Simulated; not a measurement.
Computed with an electronic-structure code on PBE0-D4/def2-TZVP structures; ΔE is electronic, products minus reactants. CBS: MP2 limit from def2 TZ/QZ plus the TZ coupled-cluster correction, frozen cores. This one scheme is used for every species. Functionals use def2-TZVPP. B3LYP here is the variant with VWN-RPA as its local correlation; programs differ in this. For Ga outer-core shells are correlated without core-valence functions, which leaves a few kJ/mol of doubt a bond. Scalar relativity is left out up to krypton. Each species was taken in one conformer, which may not be the lowest.

Reaction (hydrogenolysis of a Ga–F bond): `[OH][Ga]([F])[CH2][SiH3]` + H₂ → `[OH][GaH][CH2][SiH3]` + H–F

```tsv
level	ΔE (kJ/mol)	difference from CCSD(T)/CBS
PBE-D4	71.1	1.2
r2SCAN-D4	80.0	10.1
PBE0-D4	66.9	-3.0
PBE	71.0	1.1
r2SCAN	79.9	10.0
B3LYP	75.4	5.5
HF/def2-TZVPP	73.9	4.0
MP2/def2-TZVPP	78.1	8.2
SCS-MP2/def2-TZVPP	78.9	9.0
CCSD/def2-TZVPP	71.4	1.5
CCSD(T)/def2-TZVPP	73.5	3.6
MP2/def2-QZVPP	76.4	6.5
SCS-MP2/def2-QZVPP	77.6	7.7
HF/CBS(def2)	75.3	5.4
MP2/CBS(def2)	74.5	4.6
CCSD/CBS(def2)	67.9	-2.0
CCSD(T)/CBS	69.9	0
```

Largest T1 diagnostic among the species: 0.014.

From PBE to PBE0 (25 % exact exchange), in def2-TZVPP and without D4, ΔE moves by −4.3 kJ/mol.

CCSD(T)/CBS has its own doubt, a few kJ/mol and more with outer-core shells, so smaller differences from it don't rank the levels.

Wall-clock times of runs on species here (2 to 11 atoms): CCSD(T)/def2-QZVPP single point (2 runs), 0.15 to 0.75 s each on 2 threads; CCSD(T)/def2-TZVPP single point (4 runs), 0.1 s to 5.1 min each on 2 to 4 threads. They ran on Arm Neoverse V1 or Arm Neoverse V2 (where recorded). Some hosts were shared, and the program was a development build.
